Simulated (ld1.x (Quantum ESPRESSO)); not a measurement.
Pseudopotential generation for Po: TM, PBE, scalar-relativistic.

ld1.x (Quantum ESPRESSO) 7.5 was run on this input:

```
&input
   title='Po', zed=84., rel=1, dft='PBE', iswitch=3,
   config='[Xe] 4f14 5d10 6s1.5 6p4.5',
   nld=3, rlderiv=2.00, eminld=-5.0, emaxld=5.0, deld=0.02
 /
 &inputp
   pseudotype=2, tm=.true., lloc=2,
   nlcc=.true., new_core_ps=.true., rcore=0.50,
   file_pseudopw='Po.UPF', file_wfcaegen='ae.wfc', file_wfcncgen='nc.wfc', file_beta='beta', file_chi='chi'
 /
3
6S  1  0   1.50   0.00  1.45  1.45  0.0
6P  2  1   4.50   0.00  1.85  1.85  0.0
5D  3  2  10.00   0.00  1.00  1.00  0.0
 &test
   configts(1)='5d10 6s1.5 6p4.5'
 /
```

Command:

```bash
ld1.x < Po.in > Po.out
```

Resulting log (shortened: banner, matrices, multipoles, cross overlaps and the repeated all-electron block are left out):

```
Program LD1 v.7.5
     --------------------------- All-electron run ----------------------------

     Po
     scalar relativistic calculation

     atomic number is 84.00
     dft =PBE   lsd =0 sic =0 latt =0  beta=0.20 tr2=1.0E-14
     Exchange-correlation= PBE
                           (   1   4   3   4   0   0   0)
     mesh =1283 r(mesh) =  98.90732 a.u. xmin = -7.00 dx = 0.01250
     1 Ry =  13.60569312 eV, c = 137.03599908

     n l     nl                  e(Ry)          e(Ha)          e(eV)
     1 0     1S 1( 2.00)     -6856.7943     -3428.3971    -93291.4385
     2 0     2S 1( 2.00)     -1237.5583      -618.7792    -16837.8387
     2 1     2P 1( 6.00)     -1055.2969      -527.6485    -14358.0460
     3 0     3S 1( 2.00)      -300.4052      -150.2026     -4087.2209
     3 1     3P 1( 6.00)      -248.5359      -124.2680     -3381.5039
     4 0     4S 1( 2.00)       -69.9167       -34.9584      -951.2652
     4 1     4P 1( 6.00)       -52.9315       -26.4658      -720.1701
     3 2     3D 1(10.00)      -197.3447       -98.6723     -2685.0113
     5 0     5S 1( 2.00)       -12.6987        -6.3494      -172.7749
     5 1     5P 1( 6.00)        -7.8677        -3.9338      -107.0450
     4 2     4D 1(10.00)       -33.7951       -16.8975      -459.8054
     4 3     4F 1(14.00)       -12.7892        -6.3946      -174.0063
     5 2     5D 1(10.00)        -2.5008        -1.2504       -34.0250
     6 0     6S 1( 1.50)        -1.2794        -0.6397       -17.4074
     6 1     6P 1( 4.50)        -0.4372        -0.2186        -5.9480

     final scf error:  4.0E-15 reached in  26 iterations

     Etot =  -44385.021291 Ry,  -22192.510646 Ha, -603888.978949 eV

     Ekin =   50552.232073 Ry,   25276.116037 Ha,  687798.156272 eV
     Encl = -111103.810611 Ry,  -55551.905305 Ha,-1511644.351965 eV
     Eh   =   16972.074847 Ry,    8486.037423 Ha,  230916.842024 eV
     Exc  =    -805.517601 Ry,    -402.758800 Ha,  -10959.625280 eV

     normalization and overlap integrals

     s(1S/1S) =  1.000000  <r> =   0.0155  <r2> =    0.0003  r(max) =   0.0095
     s(2S/2S) =  1.000000  <r> =   0.0654  <r2> =    0.0051  r(max) =   0.0554
     s(2P/2P) =  1.000000  <r> =   0.0597  <r2> =    0.0044  r(max) =   0.0465
     s(3S/3S) =  1.000000  <r> =   0.1687  <r2> =    0.0326  r(max) =   0.1563
     s(3P/3P) =  1.000000  <r> =   0.1711  <r2> =    0.0340  r(max) =   0.1563
     s(4S/4S) =  1.000000  <r> =   0.3700  <r2> =    0.1544  r(max) =   0.3479
     s(4P/4P) =  1.000000  <r> =   0.3954  <r2> =    0.1775  r(max) =   0.3703
     s(3D/3D) =  1.000000  <r> =   0.1551  <r2> =    0.0281  r(max) =   0.1280
     s(5S/5S) =  1.000000  <r> =   0.8092  <r2> =    0.7328  r(max) =   0.7552
     s(5P/5P) =  1.000000  <r> =   0.9206  <r2> =    0.9539  r(max) =   0.8346
     s(4D/4D) =  1.000000  <r> =   0.4143  <r2> =    0.1979  r(max) =   0.3750
     s(4F/4F) =  1.000000  <r> =   0.4290  <r2> =    0.2190  r(max) =   0.3351
     s(5D/5D) =  1.000000  <r> =   1.1725  <r2> =    1.5840  r(max) =   0.9942
     s(6S/6S) =  1.000000  <r> =   2.0445  <r2> =    4.7200  r(max) =   1.7890
     s(6P/6P) =  1.000000  <r> =   2.7861  <r2> =    8.9470  r(max) =   2.2972

     ------------------------ End of All-electron run ------------------------

     --------------------- Generating NC pseudopotential ---------------------

      Generating local pot.: lloc=2, matching radius rcloc =   1.0000

      Computing core charge for nlcc:

       r > 0.51 : true rho core
      Core charge pseudized with two Bessel functions
      Integrated core pseudo-charge :  52.65

      Wfc   6S  rcut= 1.447  Using Troullier-Martins method

      Wfc   6P  rcut= 1.857  Using Troullier-Martins method

     ------------------- End of pseudopotential generation -------------------

     Computing logarithmic derivative in   1.98964
     Computing logarithmic derivative in   1.98964
     Computing the partial wave expansion
     R is outside the sphere for l=    0 j= 0.00
     R is outside the sphere for l=    1 j= 0.00
       no projector for channel:   2

     ---------------------- Testing the pseudopotential ----------------------

     Po
     scalar relativistic calculation

     atomic number is 84.00   valence charge is 16.00
     dft =PBE   lsd =0 sic =0 latt =0  beta=0.20 tr2=1.0E-14
     mesh =1283 r(mesh) =  98.90732 xmin = -7.00 dx = 0.01250

     n l     nl             e AE (Ry)        e PS (Ry)    De AE-PS (Ry)
     3 2     5D   1(10.00)       -2.50079       -2.50070       -0.00009
     1 0     6S   1( 1.50)       -1.27942       -1.27941       -0.00001
     2 1     6P   1( 4.50)       -0.43717       -0.43716       -0.00000

     eps = 4.0E-15  iter = 24

     Etot =  -44385.021291 Ry,  -22192.510646 Ha, -603888.978949 eV
     Etotps =  -472.361212 Ry,    -236.180606 Ha,   -6426.801688 eV

     Ekin =      88.398375 Ry,      44.199187 Ha,    1202.721163 eV
     Encl =    -375.608055 Ry,    -187.804027 Ha,   -5110.407927 eV
     Ehrt =     140.765972 Ry,      70.382986 Ha,    1915.218623 eV
     Ecxc =    -331.276995 Ry,    -165.638497 Ha,   -4507.253132 eV
     (Ecc =    -305.981583 Ry,    -152.990791 Ha,   -4163.091518 eV)
     Epseu=       5.359491 Ry,       2.679745 Ha,      72.919585 eV

     ---------------------- End of pseudopotential test ----------------------
```

Note: ghost states, extra bound levels that the all-electron valence spectrum of the same l lacks: s at -102.1 eV, p at -28.1 eV. A true bound ghost makes a file unfit for plane-wave use.

Generation and configuration tests took about 2.5 s on one core of a shared server CPU.
